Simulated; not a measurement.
Calculated with an electronic-structure code (gas phase, PBE0-D4/def2-TZVP geometries, no zero-point term in ΔE). CCSD(T)/CBS adds triple-zeta CCSD(T) − MP2 to the extrapolated MP2 energy (def2 sets, frozen cores). DFT in def2-TZVPP. For Ge outer-core shells are correlated without core-valence functions, which leaves a few kJ/mol of doubt a bond. Scalar relativity is left out up to krypton. Each species was taken in one conformer, which may not be the lowest. Close contacts that the SMILES don't draw, and that count in the energies: Cl···Zn 2.90 Å in `[CH3][Zn][S][Si](Cl)(Cl)Cl`.

Reaction (ligand exchange at a Zn–C bond): `[CH3][Zn][CH2][CH2][GeH3]` + `S[Si](Cl)(Cl)Cl` → `[CH3][Zn][S][Si](Cl)(Cl)Cl` + `C[CH2][GeH3]`

`[CH3][Zn][CH2][CH2][GeH3]`:

Cartesian coordinates in Å:
```
C 1.233 -2.515 1.259
Zn 1.073 -0.798 0.363
C 0.961 0.946 -0.532
C -0.302 1.758 -0.239
Ge -1.918 0.778 -0.741
H 0.636 -3.276 0.749
H 2.270 -2.859 1.280
H 0.880 -2.451 2.292
H 1.051 0.770 -1.610
H 1.853 1.521 -0.255
H -0.307 2.718 -0.768
H -0.389 1.995 0.826
H -1.900 -0.582 0.001
H -3.219 1.517 -0.375
H -1.924 0.478 -2.252
```

`S[Si](Cl)(Cl)Cl`:

Cartesian coordinates in Å:
```
S -1.079 1.223 -0.646
Si 0.016 -0.333 0.254
Cl -1.301 -1.350 1.412
Cl 0.831 -1.594 -1.117
Cl 1.539 0.364 1.406
H -0.005 1.690 -1.309
```

`[CH3][Zn][S][Si](Cl)(Cl)Cl`:

```xyz
10

C    -0.481    1.762   -1.709
Zn   -0.792    0.375   -0.400
S    -1.480   -1.166    1.038
Si    0.448   -1.657    1.607
Cl    0.808   -1.330    3.582
Cl    0.928   -3.595    1.218
Cl    1.809   -0.489    0.557
H    -1.421    2.128   -2.123
H     0.133    1.372   -2.523
H     0.047    2.598   -1.246
```

`C[CH2][GeH3]`:

Cartesian coordinates in Å:
```
C -0.673 -0.642 -1.103
C 0.151 -0.706 0.175
Ge 0.537 1.063 0.928
H -0.158 -0.076 -1.884
H -0.873 -1.641 -1.500
H -1.638 -0.157 -0.934
H 1.107 -1.206 -0.003
H -0.367 -1.287 0.943
H -0.778 1.796 1.255
H 1.321 1.911 -0.092
H 1.371 0.946 2.217
```

CCSD(T)/CBS gives -38.4 kcal/mol.

(1) Another level gave -37.0 kcal/mol. Which?
A. r2SCAN0/def2-TZVPP
B. B97M-V/def2-TZVPP
C. CAM-B3LYP-D4/def2-TZVPP
D. LDA (SPW92)/def2-TZVPP

Largest T1 diagnostic among the species: 0.013.

Answers

(1) C. CAM-B3LYP-D4 -37.0, B97M-V -38.4, LDA (SPW92) -34.9, r2SCAN0 -39.4 kcal/mol.

At CCSD(T), def2-SVP lies +0.8 kcal/mol from the extrapolated value and def2-TZVPP +1.8 kcal/mol. From PBE to PBE0 (25 % exact exchange), in def2-TZVPP and without D4, ΔE moves by −2.2 kcal/mol.

CCSD(T)/CBS has its own doubt, a few kJ/mol and more with outer-core shells, so smaller differences from it don't rank the levels.

Wall times of runs on species here (6 to 15 atoms): CCSD(T)/def2-SVP single point (2 runs), 2.1 to 3.4 s each on 4 threads; PBE0-D4/def2-TZVPP single point (4 runs), 1.9 to 5.5 s each on 2 to 4 threads, plus one NVIDIA H100 GPU for 2 of the runs; B3LYP-D4/def2-TZVPP single point (4 runs), 2.6 to 9.5 s each on 2 to 4 threads, plus one NVIDIA H100 GPU for 2 of the runs; B97M-V/def2-TZVPP single point (4 runs), 2.7 to 7.5 s each on 2 to 4 threads, plus one NVIDIA H100 GPU for 2 of the runs; CCSD(T)/def2-TZVPP single point (2 runs), 76 to 81 s each on 4 threads; PBE0-D4/def2-TZVP vibrational analysis (4 runs), 96 s to 3.3 min each on 2 to 4 threads, plus one NVIDIA H100 GPU for 2 of the runs. They ran on various AMD EPYC and Arm Neoverse processors. The hosts and some GPUs were shared, so the times are rough. The program was a development build.
